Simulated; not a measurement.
Born–Oppenheimer molecular dynamics of F$_{2}$GeH$_{4}$ (7 atoms, charge 0, multiplicity 1). It starts at the highest image of a converged band. Of that band: Neighbouring images differ by up to 1.8 eV, so the band resolves the path poorly. A vibrational analysis at the climbing image gives one clearly imaginary mode, 1611i cm⁻¹: a first-order saddle point.

The calculation used RHF/def2-SVP.

```
ensemble                      : NVE (velocity Verlet)
time step                     : 0.5 fs
steps asked                   : 200
starting velocities drawn for : 300 K
seed                          : 10614
```

First frame:

```xyz
7
Properties=species:S:1:pos:R:3
Ge -0.215 0.033 -0.083
H -0.028 -0.852 1.503
H 1.182 0.607 0.028
F -1.018 1.217 -1.058
H -0.557 -1.255 -0.804
F -1.484 0.578 1.354
H -0.827 -0.213 1.750
```

Problem. What does the run give?

Solution. The run went to its last step.

| Quantity | Value |
| --- | --- |
| steps done | 200 |
| time covered | 100 fs |
| mean temperature over the second half | 3085 K |
| spread of the potential energy over the second half | 32.1 meV per atom |
| mean potential energy of the second half above the start | -257.3 meV per atom |

The conserved energy stayed within 1.1 meV per atom of its start (net change 0.2 meV per atom), so the integration is sound. The kinetic energy rose, since the run started high on the potential surface and went downhill. It ends in pieces (F2GeH2 + H2), so much of that is their flight and rotation, not heat. A run of 0.1 ps of so small a system gives no equilibrium averages. The orbitals stay closed-shell, which can raise the energy where a bond breaks towards radicals; this wasn't checked here.

Problem. What happens to the structure?

Solution. Between its relaxed ends the band would form Ge1–F6, H2–H7 and break Ge1–H2, F6–H7. These pairs go: Ge1–F6 1.99 → 1.95 Å, H2–H7 1.05 → 0.85 Å, Ge1–H2 1.83 → 11.33 Å, F6–H7 1.10 → 12.24 Å. In the last frame they stand as after the step (other bonds may differ from the relaxed reactants and products). It ends as F2GeH2 + H2. Pairs count as bonded within 1.25 times the sum of covalent radii (0.12 Å more for H–H). This is one draw of velocities; another would differ in detail.

Problem. How do temperature and energy run in time?

Solution. 
```json
{"time (fs)": "0", "T (K)": "300", "potential energy less start (eV)": "0.000", "conserved less start (meV/atom)": "0.00"}
{"time (fs)": "3", "T (K)": "199", "potential energy less start (eV)": "0.067", "conserved less start (meV/atom)": "0.16"}
{"time (fs)": "6", "T (K)": "569", "potential energy less start (eV)": "-0.173", "conserved less start (meV/atom)": "0.05"}
{"time (fs)": "9", "T (K)": "916", "potential energy less start (eV)": "-0.394", "conserved less start (meV/atom)": "0.61"}
{"time (fs)": "12", "T (K)": "1875", "potential energy less start (eV)": "-1.017", "conserved less start (meV/atom)": "0.18"}
{"time (fs)": "15", "T (K)": "2980", "potential energy less start (eV)": "-1.739", "conserved less start (meV/atom)": "-1.04"}
{"time (fs)": "18", "T (K)": "3577", "potential energy less start (eV)": "-2.124", "conserved less start (meV/atom)": "-0.90"}
{"time (fs)": "21", "T (K)": "3692", "potential energy less start (eV)": "-2.193", "conserved less start (meV/atom)": "-0.07"}
{"time (fs)": "24", "T (K)": "3405", "potential energy less start (eV)": "-2.004", "conserved less start (meV/atom)": "0.43"}
{"time (fs)": "27", "T (K)": "2885", "potential energy less start (eV)": "-1.668", "conserved less start (meV/atom)": "0.32"}
{"time (fs)": "30", "T (K)": "2800", "potential energy less start (eV)": "-1.621", "conserved less start (meV/atom)": "-0.68"}
{"time (fs)": "33", "T (K)": "3263", "potential energy less start (eV)": "-1.919", "conserved less start (meV/atom)": "-0.54"}
{"time (fs)": "36", "T (K)": "3879", "potential energy less start (eV)": "-2.315", "conserved less start (meV/atom)": "-0.34"}
{"time (fs)": "39", "T (K)": "3972", "potential energy less start (eV)": "-2.374", "conserved less start (meV/atom)": "-0.21"}
{"time (fs)": "42", "T (K)": "3557", "potential energy less start (eV)": "-2.102", "conserved less start (meV/atom)": "0.31"}
{"time (fs)": "45", "T (K)": "3198", "potential energy less start (eV)": "-1.875", "conserved less start (meV/atom)": "-0.24"}
{"time (fs)": "48", "T (K)": "3001", "potential energy less start (eV)": "-1.747", "conserved less start (meV/atom)": "-0.25"}
{"time (fs)": "51", "T (K)": "2972", "potential energy less start (eV)": "-1.730", "conserved less start (meV/atom)": "-0.48"}
{"time (fs)": "54", "T (K)": "2942", "potential energy less start (eV)": "-1.712", "conserved less start (meV/atom)": "-0.67"}
{"time (fs)": "57", "T (K)": "2840", "potential energy less start (eV)": "-1.639", "conserved less start (meV/atom)": "0.31"}
{"time (fs)": "60", "T (K)": "2875", "potential energy less start (eV)": "-1.661", "conserved less start (meV/atom)": "0.41"}
{"time (fs)": "63", "T (K)": "3091", "potential energy less start (eV)": "-1.804", "conserved less start (meV/atom)": "-0.02"}
{"time (fs)": "66", "T (K)": "3465", "potential energy less start (eV)": "-2.051", "conserved less start (meV/atom)": "-0.78"}
{"time (fs)": "69", "T (K)": "3633", "potential energy less start (eV)": "-2.161", "conserved less start (meV/atom)": "-1.02"}
{"time (fs)": "72", "T (K)": "3276", "potential energy less start (eV)": "-1.922", "conserved less start (meV/atom)": "0.15"}
{"time (fs)": "75", "T (K)": "2716", "potential energy less start (eV)": "-1.556", "conserved less start (meV/atom)": "0.82"}
{"time (fs)": "78", "T (K)": "2477", "potential energy less start (eV)": "-1.405", "conserved less start (meV/atom)": "0.24"}
{"time (fs)": "81", "T (K)": "2908", "potential energy less start (eV)": "-1.692", "conserved less start (meV/atom)": "-0.93"}
{"time (fs)": "84", "T (K)": "3413", "potential energy less start (eV)": "-2.019", "conserved less start (meV/atom)": "-0.95"}
{"time (fs)": "87", "T (K)": "3566", "potential energy less start (eV)": "-2.111", "conserved less start (meV/atom)": "0.03"}
{"time (fs)": "90", "T (K)": "3486", "potential energy less start (eV)": "-2.055", "conserved less start (meV/atom)": "0.62"}
{"time (fs)": "93", "T (K)": "3159", "potential energy less start (eV)": "-1.846", "conserved less start (meV/atom)": "0.27"}
{"time (fs)": "96", "T (K)": "2930", "potential energy less start (eV)": "-1.706", "conserved less start (meV/atom)": "-0.86"}
{"time (fs)": "99", "T (K)": "2691", "potential energy less start (eV)": "-1.550", "conserved less start (meV/atom)": "-0.63"}
```

The run took 110 s on 1 thread of AMD EPYC 9R45 96-Core Processor (Zen 5), with other jobs on the host, peak memory 0.18 GiB.
